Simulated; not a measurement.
C₂H₈BrNO₂Si (`CN(C)[Si](O)(O)Br`) at its PBE0-D4/def2-TZVP geometry, where that method's forces vanish. The species carries charge 0 and has multiplicity 1.

```xyz
15

C    -1.3456   -0.4742    0.9978
N    -0.0766   -0.3723    0.3128
C     1.0352   -0.9028    1.0693
Si    0.1447    0.6318   -1.0185
O     1.4764    0.1250   -1.8074
O    -1.2345    0.6211   -1.8848
Br    0.5288    2.8060   -0.5347
H    -1.5682   -1.5230    1.2261
H    -1.3416    0.0824    1.9445
H    -2.1495   -0.0884    0.3717
H     1.9582   -0.8277    0.4952
H     0.8650   -1.9611    1.2991
H     1.1703   -0.3698    2.0200
H     2.0288    0.8037   -2.1979
H    -1.4914    1.4491   -2.2932
```

What forces (eV/Å) does B3LYP-D4/def2-TZVPP give on these atoms in the Gaussian-basis code of the program? (Estimate.)

The calculation gave: 
```
C1  -0.311 -0.034  0.133
N2   0.018  0.074 -0.159
C3   0.271 -0.139  0.150
Si4 -0.020 -0.106  0.016
O5   0.113 -0.006 -0.085
O6  -0.102  0.034 -0.091
Br7  0.037  0.216  0.067
H8  -0.002  0.054  0.000
H9  -0.011 -0.028 -0.036
H10  0.041 -0.031  0.062
H11 -0.052 -0.015  0.059
H12  0.021  0.050  0.000
H13  0.003 -0.031 -0.036
H14  0.054 -0.029 -0.038
H15 -0.059 -0.008 -0.042
```

B3LYP here is the variant with VWN-RPA as its local correlation; programs differ in this.

Wall times of runs on this molecule (15 atoms): PBE0-D4/def2-TZVPP single point, 3.5 s; B3LYP-D4/def2-TZVPP single point, 5.5 s; PBE0-D4/def2-TZVP relaxation, 14 s; PBE0-D4/def2-TZVP vibrational analysis, 2.9 min. They ran on one NVIDIA H100 GPU, with 3 threads (processor not recorded). Some GPUs were shared with other jobs. The program was a development build.
